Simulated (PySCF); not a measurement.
C2H5NOSi, SMILES N#CC[SiH2]O. Heavy atoms are numbered as in [N:1]#[C:2][CH2:3][SiH2:4][OH:5]. Hydrogens are named by the atom that carries them.

The structure is a stationary point at B3LYP-D3(BJ)/def2-SVP. This is a generated structure with no PubChem entry under its InChIKey; it may be hypothetical. The values are those of a single conformer.

Level of theory: PBE/def2-TZVP (PySCF).

ESP charges are fitted to the potential on shells at 1.4 to 2.0 van der Waals radii. Atomic charges (e), one atom of each kind:

```json
[
 {"atom": "N1", "ESP fit": "-0.44", "Löwdin": "___", "meta-Löwdin": "-0.23"},
 {"atom": "C2", "ESP fit": "0.31", "Löwdin": "___", "meta-Löwdin": "0.10"},
 {"atom": "C3 (CH2)", "ESP fit": "-0.33", "Löwdin": "-0.35", "meta-Löwdin": "-0.48"},
 {"atom": "Si4 (SiH2)", "ESP fit": "0.58", "Löwdin": "0.18", "meta-Löwdin": "0.86"},
 {"atom": "O5 (OH)", "ESP fit": "-0.65", "Löwdin": "___", "meta-Löwdin": "-0.73"},
 {"atom": "H on C3", "ESP fit": "0.17", "Löwdin": "___", "meta-Löwdin": "0.17"},
 {"atom": "H on Si4", "ESP fit": "-0.11", "Löwdin": "-0.03", "meta-Löwdin": "-0.11"},
 {"atom": "H on O5", "ESP fit": "0.43", "Löwdin": "0.18", "meta-Löwdin": "0.35"}
]
```

### Question
Fill in the missing entries. (The exact figures need the calculation; the answer reports its results.)

### Answer

- N1, Löwdin: 0.06
- C2, Löwdin: -0.24
- O5 (OH), Löwdin: -0.11
- H on C3, Löwdin: 0.17

Computed Mayer and Wiberg (Löwdin basis) orders of the bonds:
| bond | Mayer | Wiberg |
|---|---|---|
| N1–C2 | 3.12 | 3.31 |
| C2–C3 | 1.03 | 1.39 |
| C3–Si4 | 0.94 | 1.07 |
| Si4–O5 | 1.22 | 1.71 |
